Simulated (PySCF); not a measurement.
Several orderings of computed values.

Each SMILES stands for a single optimised conformer of the isolated species, non-relativistic unless stated; the electronic structure was computed with PySCF and density fitting.

The conformers computed, where there is a choice (atom-mapped SMILES and torsion angles):
- `[CH2:1]=[C:2]([CH3:3])[CH2:4][N:5]([CH3:6])[SiH3:7]`: C1–C2–C4–N5 125°, C2–C4–N5–C6 -67°

The conformers of `NC[C@H]1CCN[SiH2]1` and `C=CC1=CC[P@@](C)(=S)C1` aren't listed.

**Question.** Rank by lowest singlet excitation, highest first (TDDFT CAM-B3LYP/def2-SVPD at PBE0-D3(BJ)/def2-SVP geometries).
A. `c1cc[c]([Cu]<-[n]2ccccc2)cc1`
B. `C=C(C)CN(C)[SiH3]`
C. `FC1C=C1`
D. `C=CC1=CC[P@@](C)(=S)C1`
E. `NC[C@H]1CCN[SiH2]1`
F. `C[C@H]1C=C[P@@](C)(=S)C=C1`

**Answer.** C (6.28 eV), E (5.88 eV), B (5.71 eV), D (5.21 eV), F (4.92 eV), A (3.40 eV).

**Question.** Rank by vertical ionisation energy, highest first (ΔSCF CAM-B3LYP/def2-SVPD at PBE0-D3(BJ)/def2-SVP geometries).
A. `NC[C@H]1CCN[SiH2]1`
B. `C[C@H]1C=C[P@@](C)(=S)C=C1`
C. `C1=CC1F`
D. `C=C(C)CN(C)[SiH3]`

**Answer.** C (11.09 eV), A (8.68 eV), D (8.33 eV), B (8.07 eV).

**Question.** By how much do the two ends of that ranking differ?

**Answer.** By 3.02 eV, between `FC1C=C1` and `C[C@H]1C=C[P@@](C)(=S)C=C1`.

**Question.** Rank by HOMO–LUMO gap, lowest first (CAM-B3LYP/def2-SVPD at PBE0-D3(BJ)/def2-SVP geometries).
A. `C=C(C)CN(C)[SiH3]`
B. `FC1C=C1`
C. `C=CC1=CC[P@@](C)(=S)C1`
D. `NC[C@H]1CCN[SiH2]1`
E. `C[C@H]1C=C[P@@](=S)(C=C1)C`
F. `c1cc[c]([Cu]<-[n]2ccccc2)cc1`

**Answer.** F (5.93 eV), C (7.43 eV), E (7.72 eV), A (8.84 eV), D (9.15 eV), B (10.61 eV).

**Question.** Rank by HOMO energy, lowest first (CAM-B3LYP/def2-SVPD at PBE0-D3(BJ)/def2-SVP geometries).
A. `C=CC1=CC[P@@](C)(=S)C1`
B. `FC1C=C1`
C. `C=C(C)CN(C)[SiH3]`
D. `c1cc[c]([Cu]<-[n]2ccccc2)cc1`
E. `C[C@H]1C=C[P@@](C)(=S)C=C1`
F. `NC[C@H]1CCN[SiH2]1`

**Answer.** B (-9.89 eV), F (-7.97 eV), C (-7.80 eV), A (-7.67 eV), E (-7.44 eV), D (-6.98 eV).

**Question.** Give the two extremes of that set in hartree.

**Answer.** `FC1C=C1`: -0.363 Eh; `c1cc[c]([Cu]<-[n]2ccccc2)cc1`: -0.257 Eh.

**Question.** Rank by lowest triplet excitation (Tamm–Dancoff), highest first (TDA CAM-B3LYP/def2-SVPD at PBE0-D3(BJ)/def2-SVP geometries).
A. `C=C(C)CN(C)[SiH3]`
B. `NC[C@H]1CCN[SiH2]1`
C. `C[C@H]1C=C[P@@](C)(=S)C=C1`
D. `C1(F)C=C1`

**Answer.** B (5.60 eV), D (4.71 eV), A (4.31 eV), C (4.12 eV).

**Question.** Give the two extremes of that set in kJ/mol.

**Answer.** `C[C@H]1C=C[P@@](C)(=S)C=C1`: 398 kJ/mol; `NC[C@H]1CCN[SiH2]1`: 540 kJ/mol.

**Question.** Rank by static isotropic polarisability, highest first (CAM-B3LYP/def2-SVPD at PBE0-D3(BJ)/def2-SVP geometries).
A. `c1cc[c]([Cu]<-[n]2ccccc2)cc1`
B. `C=C(C)CN(C)[SiH3]`
C. `C=CC1=CC[P@@](C)(=S)C1`
D. `C[C@H]1C=C[P@@](C)(=S)C=C1`
E. `NC[C@H]1CCN[SiH2]1`
F. `FC1C=C1`

**Answer.** A (159.9 au), C (131.5 au), D (128.8 au), B (98.0 au), E (88.2 au), F (33.6 au).

Time and hardware: 6 timed runs behind this (TDDFT CAM-B3LYP/def2-SVPD; inputs of 7 to 23 atoms) took 18 s to 16 min of wall time each (median 3.9 min), on 1 to 2 threads of various Arm Neoverse and Intel Xeon processors (where recorded). Some hosts were shared with other jobs, which can slow a run.
